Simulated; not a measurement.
Reactions of CH6BNO2, SMILES `COB(N)O`.

Computed with an electronic-structure code on PBE0-D4/def2-TZVP structures; ΔE is electronic, products minus reactants. CBS: MP2 limit from def2 TZ/QZ plus the TZ coupled-cluster correction, frozen cores. This one scheme is used for every species. Functionals use def2-TZVPP. Elements past krypton have def2 core potentials. For Br, Se, Sn outer-core shells are correlated without core-valence functions, which leaves a few kJ/mol of doubt a bond. Scalar relativity is left out up to krypton. One conformer a species, not always the lowest.

| reaction | CCSD(T)/CBS(def2) (eV) |
| --- | --- |
| `COB(N)O` + `C[O][Sn]([NH2])([F])[F]` → `COB(O)OC` + `[NH2][Sn]([NH2])([F])[F]` | -0.22 |
| `COB(N)O` + HCl → `COB(O)Cl` + NH₃ | 0.06 |
| `COB(N)O` + `BCCN` → `NCB(N)O` + `BCOC` | ? |
| `COB(N)O` + H₂Se → `NB(O)[SeH]` + CH₃OH | 0.74 |
| `COB(N)O` + H₂S → `COB(N)S` + H₂O | 0.59 |
| `COB(N)O` + HBr → `COB(N)Br` + H₂O | ? |
| `COB(N)O` + H₂ → `COBO` + NH₃ | ? |
| `COB(N)O` + `O[SiH](F)O[SiH2]Cl` → `CO[SiH](F)O[SiH2]Cl` + `NB(O)O` | 0.09 |
| `COB(N)O` + `O=C[SiH](O)Cl` → `NB(O)C=O` + `CO[SiH](O)Cl` | -0.20 |
| `COB(N)O` + `N=C(N)O` → `COB(N)N` + `N=C(O)O` | 0.50 |

Fill in the missing values. (An estimate is asked.)

Computed: `COB(N)O` + `BCCN` → `NCB(N)O` + `BCOC`: +1.57 eV; `COB(N)O` + HBr → `COB(N)Br` + H₂O: +0.27 eV; `COB(N)O` + H₂ → `COBO` + NH₃: +0.69 eV.

Largest T1 diagnostic: 0.014, for `NB(O)C=O`.

Wall-clock times of runs on species here: PBE0-D4/def2-TZVP vibrational analysis (24 runs), 0.15 s to 2.7 min each. They ran on 2 to 4 threads of various AMD EPYC, Arm Neoverse and Intel Xeon processors (where recorded), plus one NVIDIA H100 GPU for one of the runs. Some shared hosts and GPUs; development build.
